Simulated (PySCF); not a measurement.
**C₆ coefficients of unlike pairs at BLYP**

Calculated with PySCF 2.14 from the dipole response of each species, C₆(A,B) = (3/π) ∫ α_A(iu) α_B(iu) du, in atomic units, from isotropic polarisabilities. For ions this is the dispersion term alone; charge-induced terms of lower order in 1/R come first.

```json
{"species": "In", "configuration": "[Kr] 4d10 5s2 5p1 (2P)", "basis": "aug-cc-pVTZ-PP with one added diffuse shell each of d, f type with ECP28MDF (6s5p5d3f)", "relativity": "core potential", "α (bohr³)": "82.42", "C₆ (like pair)": "822.6"}
{"species": "Rn⁺", "configuration": "[Xe] 4f14 5d10 6s2 6p5 (2P)", "basis": "aug-cc-pwCVTZ-PP with ECP60MDF (8s7p6d4f1g)", "relativity": "core potential", "α (bohr³)": "22.68", "C₆ (like pair)": "231.5"}
{"species": "Xe", "configuration": "[Xe] (1S)", "basis": "aug-cc-pVQZ-PP with ECP28MDF (7s7p5d3f2g)", "relativity": "core potential", "α (bohr³)": "29.39", "C₆ (like pair)": "311.8"}
```

(1) Estimate C₆ for Xe with Rn⁺.

No spin-orbit coupling is included.

The other pairs:

```
   pair     C₆
Rn⁺, In  382.2
 Xe, In  463.1
```

Answers

(1) The integral gives 267.0. The combination rule 2 C_A C_B / (C_A α_B/α_A + C_B α_A/α_B) gives 267.0 and the geometric mean 268.7.
